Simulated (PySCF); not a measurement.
# Computed properties of C4H6ClF, SMILES C[C@]1(F)C[C@H]1Cl

C4H6ClF, SMILES C[C@]1(F)C[C@H]1Cl. Geometry optimised at B3LYP-D3(BJ)/def2-SVP. The structure was generated by enumeration; whether it is a known compound was not checked. The values are those of a single conformer. All values are computed for the isolated molecule unless a solvent is named; none is compared with measurement here.

**Structure.** All 30 harmonic modes at B3LYP-D3(BJ)/def2-SVP (PySCF) are real, so it is a minimum. With heavy atoms numbered as in [CH3:1][C@:2]1([F:3])[CH2:4][C@H:5]1[Cl:6], the shortest bond between them is C2–F3 at 1.367 Å and the longest C5–Cl6 at 1.766 Å.

**Vibrations.** The strongest infrared lines (harmonic, unscaled, degenerate partners summed) lie at 1305 cm⁻¹ (44 km/mol, C 57 %, H 37 %), 1239 cm⁻¹ (33 km/mol, H 67 %, C 32 %), 994 cm⁻¹ (20 km/mol, H 50 %, C 37 %, F 12 %). The softest mode is at 174 cm⁻¹ and the zero-point energy is 57.6 kcal/mol.

**Electronic structure.** B3LYP/def2-TZVP (PySCF) places the frontier levels at -7.55 and 0.27 eV, a gap of 7.82 eV, and gives a dipole moment of 2.94 D and a mean polarisability of 59.1 bohr³. PBE/def2-TZVP (PySCF) at the same geometry gives -6.41 and -0.61 eV, so its gap is 2.02 eV narrower. An orbital gap is neither the optical nor the fundamental gap.

**Excitations.** TDA-M06-2X/def2-SVPD (PySCF) has S1 at 6.64 eV (187 nm, f = 0.004, weak); the most intense of the 10 singlets computed lies at 8.60 eV (f = 0.07). T1 (TDA) is at 6.08 eV, 0.56 eV under S1. TDA-PBE/def2-SVPD (PySCF) puts S1 at 6.05 eV. No vertical singlet excitation falls in the visible range (under 3.1 eV).

**NMR.** GIAO shifts at PBE0/pcSseg-1 (PySCF) (non-relativistic, atoms alike by connectivity averaged): ¹³C from 24.3 to 78.0 ppm against TMS; ¹H from 1.3 to 2.8 ppm against TMS; ¹⁹F at -211.2 ppm against CFCl3. Without spin–orbit terms, shifts of atoms bonded to Cl or Br come out too high.
